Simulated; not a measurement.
All-electron atom: Cf in [Xe] 4f14 5d10 5f10 6p6 7s2 7p2 (not the ground configuration).

All-electron calculation, scalar-relativistic Kohn-Sham, PBE, spin-polarised, spherical densities, point nucleus; open shells are filled with parallel spins first (spin-orbit coupling, left out, can overturn this in heavy ions). Program: a radial shooting solver on a logarithmic mesh with Libxc functionals.

Energy parts (hartree):
total: -32941.3991
kinetic: 40012.5014
electron-nucleus: -84523.0877
Hartree: 12098.9063
exchange-correlation: -529.7191

Orbitals (lengths in bohr, moments of r in powers of bohr; r(max) is where P^2 peaks; r(90%) holds 90 % of the orbital's charge):
orbital  occ.  eigenvalue (hartree)   <1/r>       <r^4>  r(90%)    r(max)
1s up       1             -4992.432   139.0   1.378e-07  0.0231  0.007183
1s down     1             -4992.432   139.0   1.378e-07  0.0231  0.007183
2s up       1             -957.1410   32.76  0.00001828  0.0813   0.04361
2s down     1             -957.1403   32.76  0.00001828  0.0813   0.04361
2p up       3             -774.6754   26.21  0.00001794  0.0809   0.03806
2p down     3             -774.6746   26.21  0.00001794  0.0809   0.03806
3s up       1             -246.8104   11.98   0.0006435   0.197    0.1240
3s down     1             -246.7905   11.98   0.0006434   0.197    0.1240
3p up       3             -196.9629   10.16   0.0008124   0.210    0.1286
3p down     3             -196.9417   10.17   0.0008123   0.210    0.1286
3d up       5             -158.2319   9.355   0.0006332   0.198    0.1055
3d down     5             -158.2151   9.355   0.0006330   0.198    0.1055
4s up       1             -65.50239   5.243     0.01259   0.412    0.2754
4s down     1             -65.48952   5.243     0.01259   0.412    0.2754
4p up       3             -49.28347   4.520     0.01817   0.453    0.2978
4p down     3             -49.27289   4.520     0.01816   0.453    0.2978
4d up       5             -34.53750   4.080     0.02241   0.479    0.3003
4d down     5             -34.52566   4.080     0.02239   0.479    0.3003
4f up       7             -19.43667   3.741     0.02339   0.485    0.2577
4f down     7             -19.41760   3.741     0.02334   0.485    0.2578
5s up       1             -15.31965   2.410      0.2101   0.830    0.5632
5s down     1             -15.25906   2.414      0.2089   0.829    0.5627
5p up       3             -10.17514   2.051      0.3556   0.948    0.6301
5p down     3             -10.09696   2.056      0.3532   0.946    0.6293
5d up       5              -5.19280   1.720      0.6887    1.12    0.7045
5d down     5              -5.10029   1.724      0.6861    1.12    0.7031
6s up       0              -2.56408   1.040       4.694    1.81     1.177
6s down     0              -2.47712   1.033       4.834    1.82     1.180
6p up       3              -1.30903  0.8213       11.52    2.26     1.412
6p down     3              -1.24632  0.8102       12.05    2.29     1.422
5f up       7              -0.65722   1.190       4.327    1.74    0.8658
5f down     3              -0.56445   1.180       4.756    1.78    0.8645
7s up       1              -0.30469  0.3811       220.8    4.76     2.897
7s down     1              -0.26758  0.3859       217.7    4.74     2.868
6d up       0              -0.25664  0.5166       92.29    3.82     1.963
6d down     0              -0.22086  0.5128       91.70    3.80     1.990
7p up       2              -0.11710  0.2698       871.8    6.69     3.955
7p down     0              -0.07604  0.2650        1018    6.94     3.987

The highest occupied level is 7p up at -3.186 eV. The configuration is held as typed, so some empty levels lie below it. Summed over all electrons, <r^2> = 118.0 bohr^2, which gives a Langevin (diamagnetic) susceptibility term of -93.5 x 10^-6 cm^3/mol. The density falls to 0.001 e/bohr^3 at r = 5.65 bohr. Spin moment in Bohr magnetons: 6.

The run behind this took 0.42 s of wall time on one thread (processor not recorded).
